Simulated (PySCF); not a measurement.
## Finite-field polarisability of Bi(2+) (bismuth, charge +2)

[Xe] 4f14 5d10 6s2 6p1, 2P determinant. Calculation: PySCF 2.14, in aug-cc-pwCVDZ-PP with ECP60MDF; a scalar-relativistic core potential. Frozen: 5s2 5p6 5d10. Energy changes in a uniform field (μhartree):

| axis | F (au) | HF | MP2 | CCSD | CCSD(T) |
| --- | --- | --- | --- | --- | --- |
| x | 0.0035 | -98.428 | -96.542 | -95.637 | -95.624 |
| x | 0.007 | -393.732 | -386.190 | -382.569 | -382.517 |
| y | 0.0033 | -99.741 | -98.796 | -98.071 | -98.062 |
| y | 0.0066 | -399.124 | -395.351 | -392.451 | -392.412 |

By symmetry the remaining axis equals x.

Q: Derive α along x at CCSD(T) from the two fields.

A: With ΔE = −αF²/2 − γF⁴/24, α = −(16 ΔE(F) − ΔE(2F))/(6F²) = 15.61 bohr³.

Q: And the mean polarisability at each level?

A: The components xx, yy, zz at CCSD(T) are 15.61, 18.01, 15.61, the third axis being equal by symmetry to one of the two computed. Means: HF 16.82, MP2 16.56, CCSD 16.41, CCSD(T) 16.41 bohr³.

Spin-orbit coupling, absent here, splits the open shell strongly.

A double-zeta set is small for polarisabilities.
